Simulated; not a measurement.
Neutral meitnerium, configuration [Rn] 5f14 6d6.5 7s2 7p0.5 (fractional occupations, a model configuration).

All-electron calculation, scalar-relativistic Kohn-Sham, LDA (Slater exchange, Perdew-Wang correlation), spin-unpolarised, spherical densities, point nucleus. Program: a radial shooting solver on a logarithmic mesh with Libxc functionals.

Energy parts (hartree):
total: -43681.0881
kinetic: 57310.0429
electron-nucleus: -116034.6079
Hartree: 15671.9587
exchange-correlation: -628.4818

Orbitals (lengths in bohr, moments of r in powers of bohr; <r^-3> diverges for s and p1/2):
| orbital | occ. | eigenvalue (hartree) | <1/r> | <r> | <r^4> | <r^-3> |
|---|---|---|---|---|---|---|
| 1s | 2 | -6596.820 | 178.1 | 0.01026 | 7.266e-08 | - |
| 2s | 2 | -1325.253 | 41.89 | 0.04314 | 9.028e-06 | - |
| 2p | 6 | -1008.582 | 30.21 | 0.04308 | 0.00001058 | 102000 |
| 3s | 2 | -352.1212 | 14.96 | 0.1125 | 0.0003213 | - |
| 3p | 6 | -267.4654 | 11.80 | 0.1217 | 0.0004647 | 26540 |
| 3d | 10 | -214.3493 | 10.67 | 0.1120 | 0.0003718 | 2419 |
| 4s | 2 | -98.83417 | 6.534 | 0.2402 | 0.006052 | - |
| 4p | 6 | -71.47909 | 5.342 | 0.2685 | 0.009673 | 7605 |
| 4d | 10 | -51.26520 | 4.790 | 0.2772 | 0.01177 | 650.9 |
| 4f | 14 | -32.04743 | 4.438 | 0.2640 | 0.01093 | 152.5 |
| 5s | 2 | -24.84834 | 3.080 | 0.4767 | 0.08962 | - |
| 5p | 6 | -15.81704 | 2.525 | 0.5508 | 0.1635 | 2132 |
| 5d | 10 | -8.55937 | 2.146 | 0.6252 | 0.2891 | 158.7 |
| 6s | 2 | -4.24511 | 1.367 | 0.9943 | 1.713 | - |
| 6p | 6 | -1.93844 | 1.042 | 1.256 | 4.618 | 391.9 |
| 5f | 14 | -1.91062 | 1.680 | 0.7756 | 0.8671 | 25.33 |
| 7s | 2 | -0.35201 | 0.4842 | 2.621 | 95.07 | - |
| 6d | 6.5 | -0.27983 | 0.6687 | 1.941 | 36.71 | 14.52 |
| 7p | 0.5 | -0.06685 | 0.2794 | 4.508 | 1047 | 20.67 |

The highest occupied level is 7p at -1.819 eV. The density falls to 0.001 e/bohr^3 at r = 4.67 bohr.

The calculation behind this took 0.29 s on one thread (processor not recorded).
